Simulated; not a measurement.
Reaction (redistribution): `C[Se][Ti]([OH])([F])[F]` + `N#CC[SeH]` → `C[Se]CC#N` + `[OH][Ti]([F])([F])[SeH]`

Gas-phase electronic energies from the program, PBE0-D4/def2-TZVP geometries. CBS: MP2 limit from def2 TZ/QZ plus the TZ coupled-cluster correction, frozen cores. DFT in def2-TZVPP. B3LYP here is the variant with VWN-RPA as its local correlation; programs differ in this. For Se, Ti outer-core shells are correlated without core-valence functions, which leaves a few kJ/mol of doubt a bond. Scalar relativity is left out up to krypton. Each species was taken in one conformer, which may not be the lowest.

| level | ΔE (kJ/mol) | difference from CCSD(T)/CBS |
| --- | --- | --- |
| PBE-D4 | -15.8 | 0.2 |
| r2SCAN-D4 | -17.8 | -1.8 |
| PBE0-D4 | -17.6 | -1.6 |
| ωB97X-V | -18.9 | -2.9 |
| ωB97M-V | -18.5 | -2.5 |
| B2PLYP | -15.2 | 0.8 |
| PBE | -15.7 | 0.3 |
| PBE0 | -17.6 | -1.6 |
| B3LYP | -15.0 | 1.0 |
| HF/def2-TZVPP | -19.3 | -3.3 |
| MP2/def2-TZVPP | -17.2 | -1.2 |
| HF/def2-QZVPP | -19.7 | -3.7 |
| SCS-MP2/def2-QZVPP | -16.1 | -0.1 |
| HF/CBS(def2) | -19.7 | -3.7 |
| MP2/CBS(def2) | -17.0 | -1.0 |
| CCSD/CBS(def2) | -16.9 | -0.9 |
| CCSD(T)/CBS | -16.0 | 0 |

Largest T1 diagnostic among the species: 0.023, so the coupled-cluster value is less sure than usual.

CCSD(T)/CBS has its own doubt, a few kJ/mol and more with outer-core shells, so smaller differences from it don't rank the levels.

Wall-clock times of runs on species here (7 to 10 atoms): PBE-D4/def2-TZVPP single point (4 runs), 2.4 to 4 s each on 2 to 4 threads, plus one NVIDIA H100 GPU for one of the runs; PBE0-D4/def2-TZVP vibrational analysis, 93 s on 2 threads. They ran on various AMD EPYC and Arm Neoverse processors. The hosts and some GPUs were shared with other jobs. The program was a development build.
